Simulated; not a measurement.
Correlation energies from several functionals, in hartree. Species: At2+ [Hg] 6p3; K [Ar] 4s1; P12+ [He] 2s1; Am [Rn] 5f7 7s2; Au69+ [Ne]. Calculated with a radial shooting solver on a logarithmic mesh with Libxc functionals: non-relativistic Kohn-Sham, exchange-only PBE, spin-polarised, spherical densities, point nucleus. Every spin shell is full or empty, so the densities are truly spherical. Functionals are evaluated on that one density, not self-consistently.

functional     At2+         K       P12+       Am     Au69+
PW92        -8.7615   -1.4876   -0.27201  -10.013   -1.4469
VWN5        -8.7972   -1.4945   -0.27304  -10.053   -1.4503
PZ          -8.7680   -1.4851   -0.27161  -10.017   -1.4542
Chachiyo    -8.6672   -1.4615   -0.26858  -9.9019   -1.4420
PBE         -5.1626  -0.72932  -0.058538  -5.9685  -0.45002
PBEsol      -5.7757  -0.84768  -0.076835  -6.6622  -0.54206
LYP         -4.5284  -0.78087  -0.086406  -5.1552  -0.50068
P86         -5.8011  -0.83258   -0.11249  -6.6993  -0.97253
AM05        -8.2678   -1.3523   -0.23821  -9.4676   -1.3121
TPSS        -5.1582  -0.73217  -0.056842  -5.9665  -0.45418
revTPSS     -5.2001  -0.74956  -0.058967  -6.0149  -0.45928
SCAN        -5.1905  -0.72156  -0.060240  -6.0384  -0.44301
r2SCAN      -5.2091  -0.72855  -0.060367  -6.0504  -0.44776
B95         -6.4272  -0.85339  -0.097477  -7.4524  -0.78846
Tao-Mo      -5.0489  -0.67379  -0.041241  -5.8520  -0.41555

Time and hardware: 5 timed runs behind this took 0.08 to 0.38 s of wall time each (median 0.15 s), on one thread (processor not recorded).
